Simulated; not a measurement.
Results of a calculation; reference values are marked as such.
All-electron atom: Bk V in [Rn] 5f7. Level of theory: Dirac Kohn-Sham, LB94 model potential, spin-unpolarised, spherical densities, finite nucleus; open shells fill j = l - 1/2 first; Fermi nuclear charge, rms radius 5.82 fm (estimated from 0.836 A^(1/3) + 0.57 fm) (a radial shooting solver on a logarithmic mesh with Libxc functionals).

Radial electron density D(r) = 4 pi r^2 rho(r):

r (bohr)  D(r) (e/bohr)
0.001485          49.24
0.002013          68.45
0.002706          91.02
0.003667          116.2
0.00497           139.1
0.006736          153.5
0.009056          154.4
0.01227           143.8
0.01663           135.5
0.02236           147.1
0.03031           177.1
0.04108           189.8
0.05567           166.1
0.07485           157.2
0.1014            184.9
0.1375            163.9
0.1848            119.9
0.2505            136.2
0.3395            110.5
0.4601            56.24
0.6186            46.00
0.8383            32.98
1.136             18.60
1.528             10.22
2.07              3.453
2.806            0.5041
3.803           0.02323
5.112         0.0002691

D(r) has 4 maxima, at r = 0.00797, 0.0388, 0.109, 0.267 bohr, and minima at 0.0168, 0.0685, 0.192 bohr, inside which lie 2.11, 10.85, 30.28 electrons.

Timing: the calculation behind this took 0.27 s (wall time) on one thread (processor not recorded).
